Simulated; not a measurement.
Trend from Ne to Rn: ionisation energy by Delta-SCF between NIST ground configurations, and size. Method: Dirac Kohn-Sham, PBE, spin-unpolarised, spherical densities, point nucleus; open shells are shared between the two j in proportion to 2j + 1; computed with a radial shooting solver on a logarithmic mesh with Libxc functionals.

| species | configuration | IE (eV) | NIST (eV) | kind | -e(HOMO) (eV) | outermost | <r> outermost (bohr) | r at 0.001 e/bohr^3 (bohr) |
|---|---|---|---|---|---|---|---|---|
| Ne | [Ne] | 22.475 | 21.565 | exp. | 13.298 (2p3/2) | 2p3/2 | 0.983 | 2.98 |
| Ar | [Ar] | 16.058 | 15.760 | exp. | 10.211 (3p3/2) | 3p3/2 | 1.67 | 3.75 |
| Kr | [Kr] | 14.296 | 14.000 | exp. | 9.041 (4p3/2) | 4p3/2 | 1.96 | 4.04 |
| Xe | [Xe] | 12.570 | 12.130 | exp. | 7.855 (5p3/2) | 5p3/2 | 2.35 | 4.41 |
| Rn | [Rn] | 12.007 | 10.749 | exp. | 6.788 (6p3/2) | 6p3/2 | 2.60 | 4.58 |

Reference values: NIST Atomic Spectra Database (exp. = measured, semi-emp. = semi-empirical, theory = theoretical value adopted there). Spin polarisation and multiplet splitting are left out, so open shells lie too high by an amount that depends on their filling. Sharing an open shell by 2j + 1 raises it above the true ground level by a part of the spin-orbit splitting, which enters the differences from NIST.

Beside tabulated values, note that spin-unpolarised runs miss the spin-polarisation part of the exchange energy of open shells.

Run times: 10 timed runs behind this needed 0.05 to 0.2 s of wall time each (median 0.11 s), on one thread (processor not recorded).
